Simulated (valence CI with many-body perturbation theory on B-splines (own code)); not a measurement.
# Th⁵⁰⁺: fill in the table

Calculated by relativistic CI+MBPT: four valence electrons over a frozen Dirac-Fock core [Kr], radial functions for each j: 9 s, 9 p, 10 d, 8 f, 5 g, 3 h, 1 i, with the one-electron correlation potential Σ1, the two-electron term Σ2, the three-electron term Σ3, Breit, model QED; selected CI, second order for the rest (own B-spline code, finite nucleus).

No measured spectrum was set against this ion. As an estimate, large intervals hold to a few tenths of a per cent, small ones and those within an open d or f shell to about a per cent. The list stops below the first excitations out of the core. Only levels of the ground parity were solved; by the run's estimate the other parity begins above the list, which can be wrong where configurations are misplaced.

| Level | E (cm⁻¹) |
| --- | --- |
| (4d3/2^4) J=0 | 0 |
| (4d3/2^3 4d5/2) J=1 | 379420 |
| (4d3/2^3 4d5/2) J=4 | 432370 |
| (4d3/2^3 4d5/2) J=2 | 444850 |
| (4d3/2^3 4d5/2) J=3 | 457330 |
| (4d3/2^2 4d5/2^2) J=2 [a] | ? |
| (4d3/2^2 4d5/2^2) J=0 [a] | 795720 |
| (4d3/2^2 4d5/2^2) J=4 [a] | ? |
| (4d3/2^2 4d5/2^2) J=3 [a] | 816090 |
| (4d3/2^2 4d5/2^2) J=5 | 834290 |
| (4d3/2^2 4d5/2^2) J=6 | 849440 |
| (4d3/2^2 4d5/2^2) J=1 | ? |
| (4d3/2^2 4d5/2^2) J=3 [b] | 864920 |
| (4d3/2^2 4d5/2^2) J=4 [b] | 870970 |
| (4d3/2^2 4d5/2^2) J=2 [b] | 876520 |
| (4d3/2^2 4d5/2^2) J=2 [c] | ? |
| (4d3/2^2 4d5/2^2) J=4 [c] | 948390 |
| (4d3/2^2 4d5/2^2) J=2 [d] | 1001100 |
| (4d3/2^2 4d5/2^2) J=0 [b] | ? |
| (4d3/2 4d5/2^3) J=4 [a] | ? |

Levels are named by their leading jj configuration (3d3/2^4 stands for four electrons in 3d with j = 3/2), which in mixed levels can hold well under half, so a name can repeat and another be missing. Letters in brackets count levels of one name in rising energy.

Q: The levels stand in rising order. What does the calculation give for the missing energies?

A: (4d3/2^2 4d5/2^2) J=2 [a] 794870; (4d3/2^2 4d5/2^2) J=4 [a] 810710; (4d3/2^2 4d5/2^2) J=1 853420; (4d3/2^2 4d5/2^2) J=2 [c] 928250; (4d3/2^2 4d5/2^2) J=0 [b] 1071300; (4d3/2 4d5/2^3) J=4 [a] 1227300.

Cost: the calculation behind this needed 2.3 min (wall time) on one thread of AMD EPYC 7R43 (Zen 3). The host was shared with other jobs.
